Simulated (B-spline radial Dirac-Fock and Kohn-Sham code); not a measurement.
## Compton profile of Db²⁹⁺

System: the Db²⁹⁺ ion in the configuration [Xe] 4f14 5d8 (predicted ground configuration).

These are calculated numbers from a radial finite-basis atomic code; the model is the impulse approximation on configuration-average Dirac-Fock orbitals. pz is in atomic units of momentum; subshell profiles are per electron, for a selection of subshells; open shells are spread over both j values by their weights.

```tsv
pz	J total	J 1s1/2	J 3d5/2	J 4d5/2	J 5d5/2
0	3.964	0.00592	0.0214	0.0489	0.0964
0.4	3.953	0.00592	0.0214	0.0489	0.0964
0.5	3.948	0.00592	0.0214	0.0489	0.0964
0.6	3.940	0.00592	0.0214	0.0489	0.0964
0.8	3.922	0.00592	0.0214	0.0489	0.0964
1	3.897	0.00592	0.0214	0.0489	0.0963
1.2	3.867	0.00592	0.0214	0.0489	0.0962
1.4	3.829	0.00591	0.0214	0.0489	0.0961
1.6	3.785	0.00591	0.0214	0.0489	0.0958
1.8	3.734	0.00591	0.0214	0.0488	0.0953
2	3.675	0.00591	0.0214	0.0488	0.0945
2.5	3.497	0.00591	0.0214	0.0488	0.0907
3	3.281	0.00591	0.0214	0.0486	0.0838
4	2.794	0.00590	0.0214	0.0477	0.0613
5	2.354	0.00589	0.0214	0.0456	0.0357
7	1.790	0.00586	0.0213	0.0369	0.00938
10	1.248	0.00581	0.0206	0.0187	0.00673
15	0.6501	0.00568	0.0173	0.00363	0.00183
20	0.3803	0.00550	0.0123	0.00223	0.000586
30	0.1599	0.00504	0.00444	0.00144	0.000424
40	0.07948	0.00449	0.00134	0.000502	0.000156
60	0.02690	0.00335	0.000130	5.03e-05	1.58e-05
100	0.006862	0.00165	3.16e-06	1.18e-06	< 1e-6
```

J(0) = 3.964. The 5p3/2 subshell gives the largest part, 12 %.

Mean momentum ⟨p⟩ by subshell (a.u.): 1s1/2 148, 2s1/2 52.3, 2p1/2 67.0, 2p3/2 48.4, 3s1/2 25.1, 3p1/2 29.8, 3p3/2 24.2, 3d3/2 29.1, 3d5/2 27.6, 4s1/2 13.6, 4p1/2 15.3, 4p3/2 13.1, 4d3/2 14.8, 4d5/2 14.3, 4f5/2 15.9, 4f7/2 15.6, 5s1/2 7.57, 5p1/2 8.24, 5p3/2 7.35, 5d3/2 7.93, 5d5/2 7.70.
